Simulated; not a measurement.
Nudged elastic band run: Cl₄Ge₂H₄

Input file:

```yaml
crystal:
  periodic: [false, false, false]
  atoms:
    - { symbol: Ge, position_ang: [-0.159152, -0.199707, 0.202357] }
    - { symbol: Ge, position_ang: [-0.044763, -0.333271, 2.651492] }
    - { symbol: H, position_ang: [-0.68193, -1.705297, 2.984328] }
    - { symbol: H, position_ang: [1.43452, -0.270892, 3.076215] }
    - { symbol: H, position_ang: [-0.890643, 0.82733, 3.218314] }
    - { symbol: Cl, position_ang: [1.549989, -1.115915, -0.778813] }
    - { symbol: Cl, position_ang: [-0.295877, 1.859703, -0.58805] }
    - { symbol: Cl, position_ang: [-1.947552, -1.186558, -0.547776] }
    - { symbol: Cl, position_ang: [2.004846, 2.725839, 2.011018] }
    - { symbol: H, position_ang: [1.204262, 2.673167, 0.973316] }
basis:
  gaussian: { orbitals: def2-SVP }
hamiltonian:
  xc: pbe
neb:
  order_check: false
  images: 2
  f_tol: 0.03
  max_iterations: 60
  climbing: false
  final_atoms:
    - { symbol: Ge, position_ang: [0.96731666, 0.31857675, -0.87784082] }
    - { symbol: Ge, position_ang: [-0.53133728, 0.33773778, 3.51950029] }
    - { symbol: H, position_ang: [-1.73469364, -0.60349849, 3.77921556] }
    - { symbol: H, position_ang: [0.74015418, -0.50750368, 3.2662192] }
    - { symbol: H, position_ang: [-0.31129439, 1.24838587, 4.75320425] }
    - { symbol: Cl, position_ang: [1.85864, -0.0646792, -2.79489276] }
    - { symbol: Cl, position_ang: [-0.49762769, 1.87948698, -1.06783834] }
    - { symbol: Cl, position_ang: [0.01832096, -1.47536457, -0.16371919] }
    - { symbol: Cl, position_ang: [2.49239502, 0.9259635, 0.51003935] }
    - { symbol: H, position_ang: [-0.82817383, 1.21529404, 2.27851347] }
  initial_path:
    images:
      - { positions_ang: [[-0.159152, -0.199707, 0.202357], [-0.044763, -0.333271, 2.651492], [-0.68193, -1.705297, 2.984328], [1.43452, -0.270892, 3.076215], [-0.890643, 0.82733, 3.218314], [1.549989, -1.115915, -0.778813], [-0.295877, 1.859703, -0.58805], [-1.947552, -1.186558, -0.547776], [2.004846, 2.725839, 2.011018], [1.204262, 2.673167, 0.973316]] }
      - { positions_ang: [[-0.08572225, -0.01386868, 0.06196233], [0.0050307, -0.15728448, 2.70824825], [-1.13701183, -0.88979507, 3.17663598], [1.19899606, -0.83930376, 3.13726409], [-0.01837769, 1.15174155, 3.28516936], [1.86409964, -0.33877293, -0.79962588], [-0.80001299, 1.9274552, -0.60824894], [-1.43415745, -1.49846266, -0.72269209], [1.5769741, 2.22971647, 1.23705209], [1.00388169, 1.70297335, 1.72663581]] }
      - { positions_ang: [[0.2897673, 0.15889257, -0.29810361], [-0.15716072, 0.06638511, 2.99758435], [-1.48793304, -0.5225289, 3.4415985], [0.96754078, -0.91817432, 3.20059882], [0.17473852, 1.29209351, 3.79679945], [1.96698331, 0.01163901, -1.47165247], [-0.86726322, 1.93404986, -0.76817839], [-0.77886646, -1.59473151, -0.59467315], [1.73949044, 1.62975797, 0.73672587], [0.32640308, 1.2170157, 2.16170164]] }
      - { positions_ang: [[0.96731666, 0.31857675, -0.87784082], [-0.53133728, 0.33773778, 3.51950029], [-1.73469364, -0.60349849, 3.77921556], [0.74015418, -0.50750368, 3.2662192], [-0.31129439, 1.24838587, 4.75320425], [1.85864, -0.0646792, -2.79489276], [-0.49762769, 1.87948698, -1.06783834], [0.01832096, -1.47536457, -0.16371919], [2.49239502, 0.9259635, 0.51003935], [-0.82817383, 1.21529404, 2.27851347]] }
```

Run as:

```bash
$ dft run input.yaml --threads 4 --pin off --max-ram 5120MiB --backend cpu --events-out ev --progress --plain --runs-dir out
```

Output, in part (warnings, iteration lines, the closing report on the highest movable image, with atoms numbered from 0):

```
NEB end point (image 0): max|allowed force component| = 2.282e-2 eV/Å (the criterion of neb.relax_end_points is 1.000e-2)
NEB end point (image 3): max|allowed force component| = 2.284e-2 eV/Å (the criterion of neb.relax_end_points is 1.000e-2)
NEB iter   1: max|band force component| = 2.709e1 eV/Å  barrier→ = 6.1016 eV  barrier← = 6.1721 eV  Δτ_max = 0.1959 Å  (119 SCF iters)
NEB iter   2: max|band force component| = 6.449e0 eV/Å  barrier→ = 2.5172 eV  barrier← = 2.5877 eV  Δτ_max = 0.1920 Å  (61 SCF iters)
NEB iter   3: max|band force component| = 4.066e0 eV/Å  barrier→ = 1.4787 eV  barrier← = 1.5491 eV  Δτ_max = 0.2000 Å  (60 SCF iters)
NEB iter   4: max|band force component| = 1.536e0 eV/Å  barrier→ = 1.0475 eV  barrier← = 1.1180 eV  Δτ_max = 0.2000 Å  (59 SCF iters)
NEB iter   5: max|band force component| = 8.816e-1 eV/Å  barrier→ = 0.9078 eV  barrier← = 0.9782 eV  Δτ_max = 0.1993 Å  (58 SCF iters)
NEB iter   6: max|band force component| = 5.835e-1 eV/Å  barrier→ = 0.7918 eV  barrier← = 0.8623 eV  Δτ_max = 0.1891 Å  (56 SCF iters)
NEB iter   7: max|band force component| = 2.702e-1 eV/Å  barrier→ = 0.7716 eV  barrier← = 0.8421 eV  Δτ_max = 0.1866 Å  (56 SCF iters)
NEB iter   8: max|band force component| = 3.767e-1 eV/Å  barrier→ = 0.7731 eV  barrier← = 0.8435 eV  Δτ_max = 0.0988 Å  (54 SCF iters)
NEB iter   9: max|band force component| = 2.864e-1 eV/Å  barrier→ = 0.7374 eV  barrier← = 0.8079 eV  Δτ_max = 0.0987 Å  (53 SCF iters)
NEB iter  10: max|band force component| = 1.668e-1 eV/Å  barrier→ = 0.6973 eV  barrier← = 0.7678 eV  Δτ_max = 0.0991 Å  (54 SCF iters)
NEB iter  11: max|band force component| = 1.435e-1 eV/Å  barrier→ = 0.6381 eV  barrier← = 0.7086 eV  Δτ_max = 0.0991 Å  (54 SCF iters)
NEB iter  12: max|band force component| = 1.439e-1 eV/Å  barrier→ = 0.5706 eV  barrier← = 0.6411 eV  Δτ_max = 0.0500 Å  (53 SCF iters)
NEB iter  13: max|band force component| = 1.435e-1 eV/Å  barrier→ = 0.5470 eV  barrier← = 0.6175 eV  Δτ_max = 0.0250 Å  (49 SCF iters)
NEB iter  14: max|band force component| = 1.161e-1 eV/Å  barrier→ = 0.5356 eV  barrier← = 0.6060 eV  Δτ_max = 0.0249 Å  (49 SCF iters)
NEB iter  15: max|band force component| = 7.934e-2 eV/Å  barrier→ = 0.5303 eV  barrier← = 0.6008 eV  Δτ_max = 0.0499 Å  (51 SCF iters)
NEB iter  16: max|band force component| = 7.714e-2 eV/Å  barrier→ = 0.5093 eV  barrier← = 0.5797 eV  Δτ_max = 0.0995 Å  (50 SCF iters)
NEB iter  17: max|band force component| = 8.195e-2 eV/Å  barrier→ = 0.4629 eV  barrier← = 0.5333 eV  Δτ_max = 0.0499 Å  (49 SCF iters)
NEB iter  18: max|band force component| = 7.961e-2 eV/Å  barrier→ = 0.4437 eV  barrier← = 0.5141 eV  Δτ_max = 0.0412 Å  (49 SCF iters)
NEB iter  19: max|band force component| = 6.875e-2 eV/Å  barrier→ = 0.4295 eV  barrier← = 0.5000 eV  Δτ_max = 0.0235 Å  (49 SCF iters)
NEB iter  20: max|band force component| = 4.820e-2 eV/Å  barrier→ = 0.4217 eV  barrier← = 0.4922 eV  Δτ_max = 0.0212 Å  (49 SCF iters)
NEB iter  21: max|band force component| = 3.586e-2 eV/Å  barrier→ = 0.4142 eV  barrier← = 0.4846 eV  Δτ_max = 0.0222 Å  (50 SCF iters)
NEB iter  22: max|band force component| = 2.121e-2 eV/Å  barrier→ = 0.4104 eV  barrier← = 0.4809 eV  Δτ_max = 0.0000 Å  (105 SCF iters)
Total energy: -163128.05818429 eV, -5994.8455661035 hartree
Atom 0 at     0.485596     0.529271    -0.550399 Å, force     0.158139     0.159907    -0.200516 eV/Å
Atom 1 at    -0.079872     0.099862     3.239136 Å, force    -0.016731     0.106077     0.203869 eV/Å
Atom 2 at    -1.453475    -0.607605     3.182428 Å, force    -0.006991     0.057266     0.095475 eV/Å
Atom 3 at     1.021316    -0.903500     2.802205 Å, force    -0.026858     0.104743    -0.008005 eV/Å
Atom 4 at     0.241079     0.617394     4.650195 Å, force     0.004870    -0.111054     0.356099 eV/Å
Atom 5 at     2.035627    -0.543346    -1.573870 Å, force     0.031187    -0.022794    -0.248989 eV/Å
Atom 6 at    -0.814173     1.763180    -1.730830 Å, force     0.023816     0.027356    -0.219144 eV/Å
Atom 7 at    -0.832708    -1.038653     0.160666 Å, force     0.153402     0.192775     0.149043 eV/Å
Atom 8 at     1.611876     1.965155     0.640135 Å, force    -0.040028    -0.210946    -0.214396 eV/Å
Atom 9 at    -0.041568     1.392642     2.382734 Å, force    -0.280807    -0.303329     0.086564 eV/Å
Dipole moment:    -0.011467    -0.009475    -0.070478 e Å
```

The run converged. No image climbed, so the highest image needn't sit at the top of the path. A band with more images between the same ends climbed to 2.00 eV, so this one has probably stepped over the top. So few images can step over the top or miss a turn of the path. The orbitals stay closed-shell, which can raise the energy where a bond breaks towards radicals; this wasn't checked here.

Final band (atoms are numbered from 1 in the order of the input):

```
image  path coordinate (Å)  energy (kcal/mol)  Ge1–Ge2 (Å)  Cl9–H10 (Å)  Ge1–Cl9 (Å)
    0                 0.00                0.0         2.46         1.31         4.06
    1                 2.80                8.4         2.50         1.31         3.37
    2                 5.61                9.5         3.86         2.47         2.18
    3                 8.41               -1.6         4.65         3.77         2.15
```

Time of the run: 2.1 min on 4 threads of Arm Neoverse V1 (shared host), peak memory 0.28 GiB.
